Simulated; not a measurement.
PBE exchange is replaced step by step with exact exchange (0 % is PBE, 25 % PBE0; no dispersion term), basis def2-SVP. System: cis-Ni(mmp)2 (C₁₀H₂₂NiO₄). Total charge 0; singlet. Geometry: r2SCAN-D4/def2-SVP, each spin state at its own.

Geometry of the singlet:

```tsv
atom	x (Å)	y (Å)	z (Å)
Ni1	-0.1128	0.0461	-0.0193
O2	-1.7002	-0.7135	-0.4196
C3	-1.4434	-1.8255	-1.2181
C4	-0.8571	-1.4204	-2.5829
C5	-2.7509	-2.5973	-1.4073
C6	-0.4430	-2.6919	-0.4418
O7	0.6097	-1.7814	-0.0242
C8	1.2546	-2.1836	1.1787
H9	-1.5376	-0.6969	-3.0559
H10	0.1158	-0.9187	-2.4454
H11	-0.7184	-2.2833	-3.2571
H12	-3.4634	-1.9573	-1.9485
H13	-3.1892	-2.8347	-0.4259
H14	-2.6062	-3.5288	-1.9793
H15	0.0201	-3.5174	-1.0134
H16	-0.9352	-3.0881	0.4638
H17	2.0007	-1.4168	1.4255
H18	1.7503	-3.1586	1.0320
H19	0.5248	-2.2598	2.0037
O20	-0.7789	1.7232	-0.0008
C21	-0.0743	2.4434	0.9612
C22	-0.3425	1.9079	2.3796
C23	-0.4836	3.9142	0.8601
C24	1.4112	2.2979	0.6062
O25	1.6189	0.8743	0.4014
C26	2.6688	0.5868	-0.5150
H27	-1.4288	1.9035	2.5530
H28	0.0107	0.8664	2.4664
H29	0.1477	2.5144	3.1608
H30	-1.5540	4.0000	1.0992
H31	-0.3389	4.2717	-0.1708
H32	0.0867	4.5543	1.5537
H33	2.1240	2.6441	1.3774
H34	1.6065	2.8157	-0.3494
H35	2.7193	-0.5042	-0.6273
H36	3.6264	0.9701	-0.1224
H37	2.4621	1.0445	-1.4983
```

The restricted singlet is unstable towards broken spin symmetry in Hartree–Fock (as tested in another run); at PBE with 5 % exact exchange/def2-SVP, PBE with 10 % exact exchange/def2-SVP, PBE with 15 % exact exchange/def2-SVP, PBE with 35 % exact exchange/def2-SVP and others this wasn't settled. The name describes the singlet; other states may take another shape.

| exact exchange (%) | HOMO (eV) | LUMO (eV) | gap (eV) | triplet − singlet (kJ/mol) |
| --- | --- | --- | --- | --- |
| 5 | -3.63 | -1.67 | 1.95 | 14.2 |
| 10 | -4.07 | -1.37 | 2.70 | 6.6 |
| 15 | -4.51 | -1.05 | 3.46 | -1.8 |
| 35 | -6.13 | 0.35 | 6.49 | -43.3 |
| 50 | -7.22 | 1.55 | 8.78 | -78.2 |

Cost: 10 timed runs behind this (inputs of 37 atoms) needed 2.5 to 11 s of wall time each (median 5.7 s), on one NVIDIA H100 GPU, with 2 threads of AMD EPYC 7R13. Launch command: `dft run in.yaml --threads 2 --pin off --events-out ev --progress --plain --max-ram 22528MiB --backend cuda --devices 0, --max-vram 18GiB`. The hosts and some GPUs were shared, so the times are rough. The program was a development build.
